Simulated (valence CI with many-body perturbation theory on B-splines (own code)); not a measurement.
Results of a calculation; reference values are marked as such.
**Level structure of At LXXI**

Method: valence CI with perturbative core correlation (CI+MBPT): five valence electrons over a frozen Dirac-Fock core [Ne], radial functions for each j: 11 s, 11 p, 10 d, 8 f, 5 g, 2 h, with the one-electron correlation potential Σ1 (screened to all orders), the two-electron term Σ2, the three-electron term Σ3, Breit, model QED; selected single and double excitations, second order for the rest, scaled by the run's own slope (own B-spline code, finite nucleus).

No measured spectrum was set against this ion. As an estimate, large intervals hold to a few tenths of a per cent, small ones and those within an open d or f shell to about a per cent. Among the levels kept, up to 3200 cm⁻¹ of a level comes from second order outside the variational space, and about a tenth of that is noise between levels of different J, which matters for small intervals.

Levels 46 to 90 of 171, with energies above the lowest level, (3s^2 3p1/2^2 3p3/2) J=3/2. "Leading %" is the weight of the configuration and term that name the level; weights of strongly mixed levels are sums over their largest components and can fall short. In the jj column 3d3/2^4 stands for four electrons in 3d with j = 3/2.

| No. | Configuration | Term | J | E (eV) | Leading % | Second component | Leading jj |
| --- | --- | --- | --- | --- | --- | --- | --- |
| 46 | 3s2.3p.3d2 | 4D° | 3/2 | 1412.5 | 42 | 19 % 3s2.3p.3d2 2D° | 3s^2 3p1/2 3d3/2 3d5/2 (97 %) |
| 47 | 3s2.3p.3d2 | 4P° | 1/2 | 1415.9 | 47 | 27 % 3s2.3p.3d2 4D° | 3s^2 3p1/2 3d3/2 3d5/2 (97 %) |
| 48 | 3s2.3p.3d2 | 2H° | 9/2 | 1416.5 | 54 | 31 % 3s2.3p.3d2 2G° | 3s^2 3p1/2 3d3/2 3d5/2 (99 %) |
| 49 | 3s.3p2.3d2 | 4F | 3/2 | 1454.7 | 43 | 25 % 3s.3p2.3d2 6G | 3s 3p1/2^2 3d3/2^2 (99 %) |
| 50 | 3s2.3p.3d2 | 4D° | 5/2 | 1458.5 | 22 | 15 % 3s2.3p.3d2 4F° | 3s^2 3p1/2 3d3/2 3d5/2 (78 %) |
| 51 | 3s2.3p.3d2 | 2F° | 7/2 | 1462.1 | 41 | 25 % 3s2.3p.3d2 2G° | 3s^2 3p1/2 3d3/2 3d5/2 (85 %) |
| 52 | 3s.3p2.3d2 | 4F | 5/2 | 1467.1 | 23 | 10 % 3s.3p2.3d2 6G | 3s 3p1/2^2 3d3/2^2 (98 %) |
| 53 | 3s2.3p.3d2 | 2P° | 3/2 | 1469.7 | 22 | 19 % 3s2.3p.3d2 4D° | 3s^2 3p1/2 3d3/2 3d5/2 (81 %) |
| 54 | 3s.3p2.3d2 | 4P | 1/2 | 1492.5 | 44 | 20 % 3s.3p2.3d2 6D | 3s 3p1/2^2 3d3/2^2 (98 %) |
| 55 | 3s2.3p.3d2 | 4D° | 7/2 | 1577.8 | 38 | 28 % 3s2.3p.3d2 2F° | 3s^2 3p1/2 3d5/2^2 (96 %) |
| 56 | 3s2.3p.3d2 | 2G° | 9/2 | 1580.9 | 34 | 27 % 3s2.3p.3d2 4G° | 3s^2 3p1/2 3d5/2^2 (98 %) |
| 57 | 3s.3p4 | 4P | 3/2 | 1590.1 | 70 | 16 % 3s.3p4 2D | 3s 3p1/2 3p3/2^3 (86 %) |
| 58 | 3s2.3p.3d2 | 2P° | 3/2 | 1590.3 | 29 | 23 % 3s2.3p.3d2 2D° | 3s^2 3p1/2 3d5/2^2 (97 %) |
| 59 | 3s2.3p.3d2 | 2F° | 5/2 | 1592.0 | 38 | 27 % 3s2.3p.3d2 2D° | 3s^2 3p1/2 3d5/2^2 (98 %) |
| 60 | 3s.3p4 | 2D | 5/2 | 1613.4 | 61 | 26 % 3s.3p4 4P | 3s 3p1/2 3p3/2^3 (87 %) |
| 61 | 3s.3p2.3d2 | 4F | 7/2 | 1621.9 | 29 | 14 % 3s.3p2.3d2 6G | 3s 3p1/2^2 3d3/2 3d5/2 (98 %) |
| 62 | 3s2.3p.3d2 | 2P° | 1/2 | 1623.0 | 70 | 20 % 3s2.3p.3d2 4D° | 3s^2 3p1/2 3d5/2^2 (97 %) |
| 63 | 3s.3p2.3d2 | 4F | 5/2 | 1626.5 | 23 | 15 % 3s.3p2.3d2 6G | 3s 3p1/2^2 3d3/2 3d5/2 (98 %) |
| 64 | 3s.3p2.3d2 | 4P | 3/2 | 1635.0 | 29 | 24 % 3s.3p2.3d2 6D | 3s 3p1/2^2 3d3/2 3d5/2 (99 %) |
| 65 | 3s.3p4 | 2P | 1/2 | 1636.0 | 44 | 25 % 3s.3p4 4P | 3s 3p1/2 3p3/2^3 (69 %) |
| 66 | 3s.3p4 | 2P | 3/2 | 1638.9 | 36 | 25 % 3s.3p4 2D | 3s 3p1/2 3p3/2^3 (73 %) |
| 67 | 3s.3p2.3d2 | 2G | 9/2 | 1643.5 | 29 | 14 % 3s.3p2.3d2 4F | 3s 3p1/2^2 3d3/2 3d5/2 (98 %) |
| 68 | 3s.3p2.3d2 | 2F | 5/2 | 1645.8 | 25 | 12 % 3s.3p2.3d2 4G | 3s 3p1/2^2 3d3/2 3d5/2 (98 %) |
| 69 | 3s.3p2.3d2 | 2G | 7/2 | 1653.4 | 33 | 23 % 3s.3p2.3d2 4H | 3s 3p1/2^2 3d3/2 3d5/2 (99 %) |
| 70 | 3s.3p2.3d2 | 2P | 3/2 | 1655.1 | 21 | 8 % 3s.3p2.3d2 4F | 3s 3p1/2^2 3d3/2 3d5/2 (97 %) |
| 71 | 3s.3p2.3d2 | 2P | 1/2 | 1662.3 | 34 | 21 % 3s.3p2.3d2 4D | 3s 3p1/2^2 3d3/2 3d5/2 (98 %) |
| 72 | 3s2.3p2.3d | 2F | 7/2 | 1682.4 | 42 | 28 % 3s2.3p2.3d 2G | 3s^2 3p3/2^2 3d3/2 (98 %) |
| 73 | 3s2.3p2.3d | 2D | 5/2 | 1685.9 | 26 | 23 % 3s2.3p2.3d 4D | 3s^2 3p3/2^2 3d3/2 (88 %) |
| 74 | 3s2.3p2.3d | 4D | 3/2 | 1693.2 | 20 | 20 % 3s2.3p2.3d 4P | 3s^2 3p3/2^2 3d3/2 (74 %) |
| 75 | 3s2.3p2.3d | 4P | 1/2 | 1695.8 | 38 | 20 % 3s.3p4 2P | 3s^2 3p3/2^2 3d3/2 (70 %) |
| 76 | 3s2.3p2.3d | 2D | 3/2 | 1711.2 | 65 | 12 % 3s2.3p2.3d 4F | 3s^2 3p3/2^2 3d3/2 (86 %) |
| 77 | 3s.3p2.3d2 | 4F | 9/2 | 1794.7 | 32 | 13 % 3s.3p2.3d2 6D | 3s 3p1/2^2 3d5/2^2 (98 %) |
| 78 | 3s2.3p2.3d | 2F | 7/2 | 1805.7 | 50 | 39 % 3s2.3p2.3d 4D | 3s^2 3p3/2^2 3d5/2 (98 %) |
| 79 | 3s2.3p2.3d | 4F | 9/2 | 1807.7 | 64 | 35 % 3s2.3p2.3d 2G | 3s^2 3p3/2^2 3d5/2 (99 %) |
| 80 | 3s.3p2.3d2 | 4P | 5/2 | 1811.4 | 22 | 16 % 3s.3p2.3d2 2D | 3s 3p1/2^2 3d5/2^2 (98 %) |
| 81 | 3s.3p2.3d2 | 2F | 7/2 | 1818.6 | 26 | 10 % 3s.3p2.3d2 2G | 3s 3p1/2^2 3d5/2^2 (97 %) |
| 82 | 3s2.3p2.3d | 2P | 1/2 | 1820.2 | 60 | 24 % 3s2.3p2.3d 2S | 3s^2 3p3/2^2 3d5/2 (97 %) |
| 83 | 3s.3p2.3d2 | 2D | 3/2 | 1825.8 | 25 | 16 % 3s.3p2.3d2 4F | 3s 3p1/2^2 3d5/2^2 (98 %) |
| 84 | 3s.3p3.3d | 6D° | 3/2 | 1828.7 | 28 | 24 % 3s.3p3.3d 4D° | 3s 3p1/2 3p3/2^2 3d3/2 (85 %) |
| 85 | 3s.3p3.3d | 6D° | 1/2 | 1839.1 | 46 | 20 % 3s.3p3.3d 4D° | 3s 3p1/2 3p3/2^2 3d3/2 (98 %) |
| 86 | 3s.3p3.3d | 4F° | 5/2 | 1842.0 | 36 | 26 % 3s.3p3.3d 6D° | 3s 3p1/2 3p3/2^2 3d3/2 (96 %) |
| 87 | 3s2.3p2.3d | 2D | 5/2 | 1843.6 | 74 | 17 % 3s2.3p2.3d 4D | 3s^2 3p3/2^2 3d5/2 (99 %) |
| 88 | 3s.3p2.3d2 | 4P | 1/2 | 1848.5 | 43 | 21 % 3s.3p2.3d2 2S | 3s 3p1/2^2 3d5/2^2 (98 %) |
| 89 | 3s.3p3.3d | 4G° | 7/2 | 1856.0 | 36 | 20 % 3s.3p3.3d 4F° | 3s 3p1/2 3p3/2^2 3d3/2 (98 %) |
| 90 | 3s2.3p2.3d | 2P | 3/2 | 1856.6 | 45 | 25 % 3s2.3p2.3d 2D | 3s^2 3p3/2^2 3d5/2 (97 %) |

The calculation behind this took 2.6 min (wall time) on one thread of Arm Neoverse V1. The host was shared with other jobs.
